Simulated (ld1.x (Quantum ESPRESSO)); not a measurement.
**Scattering properties, TM potential for V (Z = 23)**

```json
{
 "Element": "V",
 "Generator": "ld1.x (Quantum ESPRESSO) 7.5",
 "Type": "norm-conserving Troullier–Martins (Kleinman–Bylander form)",
 "Functional": "revPBE",
 "Relativity": "scalar-relativistic",
 "Frozen core": "[Ne]",
 "Valence charge": "13",
 "Reference configuration": "3s2 3p6 3d3 4s2 4p0",
 "Partial waves": "3p (bound): rc 1.55 bohr; 3d (bound): rc 1.35 bohr; 3s (bound): rc 1.00 bohr",
 "Local potential": "the s channel",
 "Core correction": "a·sin(br)/r model core inside 0.80 bohr"
}
```

Occupied shells without a wave of their own: 4s. They enter only through the test configuration that unscreens the potential, and ld1.x also counts them in the model core charge.

The phase is arctan(r·u′/u) with u = r·R(r), unwrapped; energies in Ry, scanned from -7 to 5 Ry. A pole is an energy at which the radial function vanishes at the test radius. The pseudo phase is shifted by a multiple of π to meet the all-electron one at the reference energy, and phase errors are pseudo minus all-electron; the curves can meet again beyond the range given. Levels narrower than the energy grid can be missing from the lists of poles.

| channel | radius (bohr) | reference energy (Ry) | poles, all-electron | poles, pseudo | unbroken range about the reference energy with phases within 0.05 rad | phase error 1 Ry above the reference energy (rad) |
| --- | --- | --- | --- | --- | --- | --- |
| s | 1.71 | -5.17 | -4.58 | -4.58 | below 1.7 | -0.000 |
| p | 1.71 | -3.24 | -2.44 | -2.44 | below 3.0 | -0.001 |
| d | 1.71 | -0.38 | 0.86 | 0.87 | below 4.5 | +0.001 |

ld1.x takes every shell without a wave as core, so the model core holds the 4s electrons as well and exchange and correlation see them twice. This cancels in the reference configuration, but the file is broken for other ones, and its errors say nothing about a proper core correction.

Phases in the p channel:

```json
{"E (Ry)": "-7.00", "all-electron": "1.292", "pseudo": "1.292"}
{"E (Ry)": "-6.74", "all-electron": "1.281", "pseudo": "1.281"}
{"E (Ry)": "-6.48", "all-electron": "1.269", "pseudo": "1.268"}
{"E (Ry)": "-6.22", "all-electron": "1.254", "pseudo": "1.254"}
{"E (Ry)": "-5.96", "all-electron": "1.237", "pseudo": "1.236"}
{"E (Ry)": "-5.70", "all-electron": "1.216", "pseudo": "1.215"}
{"E (Ry)": "-5.44", "all-electron": "1.189", "pseudo": "1.189"}
{"E (Ry)": "-5.18", "all-electron": "1.155", "pseudo": "1.154"}
{"E (Ry)": "-4.92", "all-electron": "1.108", "pseudo": "1.107"}
{"E (Ry)": "-4.66", "all-electron": "1.040", "pseudo": "1.039"}
{"E (Ry)": "-4.40", "all-electron": "0.930", "pseudo": "0.929"}
{"E (Ry)": "-4.14", "all-electron": "0.729", "pseudo": "0.728"}
{"E (Ry)": "-3.88", "all-electron": "0.306", "pseudo": "0.304"}
{"E (Ry)": "-3.62", "all-electron": "-0.447", "pseudo": "-0.448"}
{"E (Ry)": "-3.36", "all-electron": "-1.032", "pseudo": "-1.032"}
{"E (Ry)": "-3.10", "all-electron": "-1.309", "pseudo": "-1.310"}
{"E (Ry)": "-2.84", "all-electron": "-1.452", "pseudo": "-1.452"}
{"E (Ry)": "-2.58", "all-electron": "-1.538", "pseudo": "-1.538"}
{"E (Ry)": "-2.32", "all-electron": "-1.595", "pseudo": "-1.596"}
{"E (Ry)": "-2.06", "all-electron": "-1.638", "pseudo": "-1.639"}
{"E (Ry)": "-1.80", "all-electron": "-1.672", "pseudo": "-1.673"}
{"E (Ry)": "-1.54", "all-electron": "-1.700", "pseudo": "-1.701"}
{"E (Ry)": "-1.28", "all-electron": "-1.725", "pseudo": "-1.726"}
{"E (Ry)": "-1.02", "all-electron": "-1.747", "pseudo": "-1.749"}
{"E (Ry)": "-0.76", "all-electron": "-1.768", "pseudo": "-1.770"}
{"E (Ry)": "-0.50", "all-electron": "-1.789", "pseudo": "-1.791"}
{"E (Ry)": "-0.24", "all-electron": "-1.809", "pseudo": "-1.812"}
{"E (Ry)": "0.02", "all-electron": "-1.830", "pseudo": "-1.833"}
{"E (Ry)": "0.28", "all-electron": "-1.852", "pseudo": "-1.855"}
{"E (Ry)": "0.54", "all-electron": "-1.875", "pseudo": "-1.879"}
{"E (Ry)": "0.80", "all-electron": "-1.899", "pseudo": "-1.905"}
{"E (Ry)": "1.06", "all-electron": "-1.927", "pseudo": "-1.933"}
{"E (Ry)": "1.32", "all-electron": "-1.957", "pseudo": "-1.966"}
{"E (Ry)": "1.58", "all-electron": "-1.992", "pseudo": "-2.002"}
{"E (Ry)": "1.84", "all-electron": "-2.032", "pseudo": "-2.045"}
{"E (Ry)": "2.10", "all-electron": "-2.079", "pseudo": "-2.096"}
{"E (Ry)": "2.36", "all-electron": "-2.135", "pseudo": "-2.158"}
{"E (Ry)": "2.62", "all-electron": "-2.204", "pseudo": "-2.234"}
{"E (Ry)": "2.88", "all-electron": "-2.289", "pseudo": "-2.330"}
{"E (Ry)": "3.14", "all-electron": "-2.396", "pseudo": "-2.452"}
{"E (Ry)": "3.40", "all-electron": "-2.532", "pseudo": "-2.608"}
{"E (Ry)": "3.66", "all-electron": "-2.704", "pseudo": "-2.805"}
{"E (Ry)": "3.92", "all-electron": "-2.914", "pseudo": "-3.041"}
{"E (Ry)": "4.18", "all-electron": "-3.153", "pseudo": "-3.296"}
{"E (Ry)": "4.44", "all-electron": "-3.400", "pseudo": "-3.542"}
{"E (Ry)": "4.70", "all-electron": "-3.626", "pseudo": "-3.755"}
{"E (Ry)": "4.96", "all-electron": "-3.816", "pseudo": "-3.926"}
```

The run behind this took 1.6 s (wall time) on one thread (processor not recorded).
